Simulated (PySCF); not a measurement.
C$_{2}$H$_{9}$InN, charge +1, singlet, at a GFN2-xTB geometry (such geometries of metal compounds can be far from the true shape) (all electrons, no relativity).

Here is a job for PySCF.
```python
from pyscf import gto, scf

mol = gto.Mole()
mol.atom = '''
    In    0.010292    0.258088    0.069890
    C     1.737976    0.846921   -1.260392
    H     2.617363    0.310167   -0.909066
    H     1.882445    1.922931   -1.185765
    H     1.476893    0.555876   -2.276344
    C    -1.697171    0.229969    1.548244
    H    -2.566370   -0.171661    1.030314
    H    -1.878857    1.247850    1.887715
    H    -1.400438   -0.410344    2.376955
    N    -0.083260   -2.144349   -0.577018
    H    -0.746334   -2.314445   -1.332088
    H    -0.368775   -2.743576    0.196452
    H     0.817743   -2.494014   -0.900788
'''
mol.basis = 'sto-3g'
mol.charge = 1
mol.spin = 0
mol.verbose = 3
mol.build()

mf = scf.RHF(mol)
mf.kernel()
```

### Question
What does this run give for the total energy, HOMO energy, Mulliken (on the basis functions themselves) charges in atom order, HOMO-LUMO gap, number of basis functions, nuclear repulsion energy?

### Answer

The total energy comes out as -5816.576596 Ha. The HOMO energy is -13.04 eV and the Mulliken (on the basis functions themselves) charges in atom order is In1 1.00, C2 -0.32, H3 0.07, H4 0.08, H5 0.07, C6 -0.32, H7 0.07, H8 0.08, H9 0.07, N10 -0.49, H11 0.23, H12 0.24, H13 0.24. The HOMO-LUMO gap is 13.50 eV, the number of basis functions is 51 and the nuclear repulsion energy is 357.5712 Eh.
